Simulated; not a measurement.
Gas-phase electronic energies from the program, PBE0-D4/def2-TZVP geometries. CCSD(T)/CBS adds triple-zeta CCSD(T) − MP2 to the extrapolated MP2 energy (def2 sets, frozen cores). DFT in def2-TZVPP. B3LYP here is the variant with VWN-RPA as its local correlation; programs differ in this. def2 core potentials past Kr. For In outer-core shells are correlated without core-valence functions, which leaves a few kJ/mol of doubt a bond. One conformer a species, not always the lowest.

Reaction (redistribution): `C[O][In]([SH])[SH]` + `C[O][InH][CH3]` → `[CH3][In]([SH])[SH]` + `C[O][InH][O]C`

```csv
level,ΔE (kJ/mol)
PBE-D4,-6.2
B3LYP-D4,-7.4
r2SCANh-D4,-7.7
BHLYP-D4,-9.0
ωB97X-V,-8.4
HF/def2-TZVPP,-12.2
HF/def2-QZVPP,-12.3
SCS-MP2/def2-QZVPP,-9.5
```

(1) What does CCSD(T)/CBS give? (Best estimate.)

Largest T1 diagnostic among the species: 0.017.

## Answers

(1) The program gave: -8.2 kJ/mol. The listed levels differ from it by 2.0, 0.8, 0.5, -0.8, -0.2, -4.0, -4.1, -1.3 kJ/mol.

Leaving LDA and LC-ωPBE aside and taking each functional with its dispersion term where it has one, the values, not all of them listed here, spread over 3.8 kJ/mol, from PBE-QIDH to B97M-V. In def2-TZVPP, CCSD(T) changes the Hartree–Fock value by +4.2 kJ/mol (the triples alone add +0.6 kJ/mol) and MP2 changes it by +3.3 kJ/mol.

CCSD(T)/CBS has its own doubt, a few kJ/mol and more with outer-core shells, so smaller differences from it don't rank the levels.

Wall times of runs on species here (9 to 12 atoms): PBE-D4/def2-TZVPP single point (4 runs), 2.5 to 3.3 s each; r2SCANh-D4/def2-TZVPP single point (4 runs), 4.7 to 7.5 s each; B97M-V/def2-TZVPP single point (4 runs), 9.5 to 14 s each; CCSD(T)/def2-TZVPP single point (4 runs), 1.7 to 6.9 min each. They ran on 4 threads of various Arm Neoverse and Intel Xeon processors. The hosts were shared, and the program was a development build.
